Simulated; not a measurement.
Reaction (redistribution): `C[SiH](Cl)CCl` + `[NH2][Sc]([Cl])[Cl]` → `N[SiH](Cl)CCl` + `[CH3][Sc]([Cl])[Cl]`

Computed with an electronic-structure code on PBE0-D4/def2-TZVP structures; ΔE is electronic, products minus reactants. CCSD(T)/CBS is the MP2 limit (def2-TZVPP, def2-QZVPP) plus CCSD(T) − MP2 in def2-TZVPP, frozen cores. Functionals use def2-TZVPP. For Sc outer-core shells are correlated without core-valence functions, which leaves a few kJ/mol of doubt a bond. Scalar relativity is left out up to krypton. Each species was taken in one conformer, which may not be the lowest.

```tsv
level	ΔE (kcal/mol)
PBE-D4	19.2
ωB97X-V	17.9
MP2/def2-TZVPP	18.8
SCS-MP2/def2-TZVPP	18.5
```

Task: What does CCSD(T)/CBS give? (Estimate.)

Result: Computed: +17.2 kcal/mol. The listed levels differ from it by 2.0, 0.7, 1.6, 1.3 kcal/mol.

Largest T1 diagnostic among the species: 0.014.

From PBE to PBE0 (25 % exact exchange), in def2-TZVPP and without D4, ΔE moves by −1.1 kcal/mol. In def2-TZVPP, CCSD(T) changes the Hartree–Fock value by +1.9 kcal/mol (the triples alone add +0.6 kcal/mol) and MP2 changes it by +2.2 kcal/mol.

CCSD(T)/CBS has its own doubt, a few kJ/mol and more with outer-core shells, so smaller differences from it don't rank the levels.

Wall times of runs on species here (6 to 11 atoms): PBE-D4/def2-TZVPP single point (4 runs), 2.3 to 3.3 s each; CCSD(T)/def2-TZVPP single point (4 runs), 82 s to 2.7 min each. They ran on 2 to 4 threads of Arm Neoverse V2 (where recorded). Some hosts were shared, so the times are rough. The program was a development build.
